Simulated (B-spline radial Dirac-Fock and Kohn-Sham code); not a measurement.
**Auger parameter of nobelium: the M5 level and its strongest M5-NN line**

Level of theory: relaxed Dirac-Fock hole states (ΔSCF) with Breit and QED corrections and a finite nucleus; an atomic code on a B-spline grid. The modified Auger parameter α′ is the binding energy plus the kinetic energy of the Auger electron; it does not depend on the energy zero. For free ions it tends to fall with charge, since less charge screens the final holes.

| species | configuration | binding 3d5/2 (eV) | Auger line | kinetic (eV) | α′ (eV) |
| --- | --- | --- | --- | --- | --- |
| No | [Rn] 5f14 7s2 | 4748.8 | N6N7 J=6 | 3424.3 | 8173.1 |
| No⁺ | [Rn] 5f14 7s1 | 4756.3 | N6N7 J=6 | 3415.6 | 8171.8 |
| No²⁺ | [Rn] 5f14 | 4764.8 | N6N7 J=6 | 3406.0 | 8170.8 |
| No²⁺ (Watson 2.2 Å) | [Rn] 5f14 | 4751.7 | N6N7 J=6 | 3419.1 | 8170.8 |
| No²⁺ (Watson 2.4 Å) | [Rn] 5f14 | 4752.8 | N6N7 J=6 | 3418.0 | 8170.8 |

Values without a named source are computed, but for edge energies of neutral atoms, which are taken from tables.
